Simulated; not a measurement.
The program was given this input:
Input:
```yaml
crystal:
  periodic: [false, false, false]
  atoms:
    - {symbol: C, position_ang: [-0.93387820, -0.06541199, 0.01318371]}
    - {symbol: O, position_ang: [-0.95258739, -1.26170140, 0.00490787]}
    - {symbol: O, position_ang: [-0.02803634, 0.83430160, 0.00637219]}
    - {symbol: C, position_ang: [1.38446796, 0.45047108, -0.01701847]}
    - {symbol: H, position_ang: [1.94352282, 1.38117052, -0.01853930]}
    - {symbol: H, position_ang: [1.61200272, -0.14253780, 0.86761719]}
    - {symbol: H, position_ang: [1.58592576, -0.12978890, -0.91630983]}
basis:
  gaussian:
    orbitals: 6-311G__.json
magnetization: {spin_polarized: true, initial_magnetization: 1}
correlation: {method: ccsd_t}
```
The basis file holds 6-311G** in the JSON format of the Basis Set Exchange.

**Question.** What MP2 correlation energy does the program with CCSD(T)/6-311G** give?

**Answer.** -0.6518 Eh

**Question.** Predict the number of basis functions from CCSD(T)/6-311G**.

**Answer.** 90

**Question.** Estimate the coupled-cluster correlation energy (without the perturbative part) that CCSD(T)/6-311G** returns for this input.

**Answer.** -0.6718 Eh

**Question.** Predict the T1 diagnostic from CCSD(T)/6-311G**.

**Answer.** 0.020

**Question.** What total energy does CCSD(T)/6-311G** give?

**Answer.** -227.909891 Ha

**Question.** What SCF-reference <S^2> does CCSD(T)/6-311G** give?

**Answer.** 0.762

**Question.** Roughly what does it cost on one core?

**Answer.** around 22 core-seconds (rough).
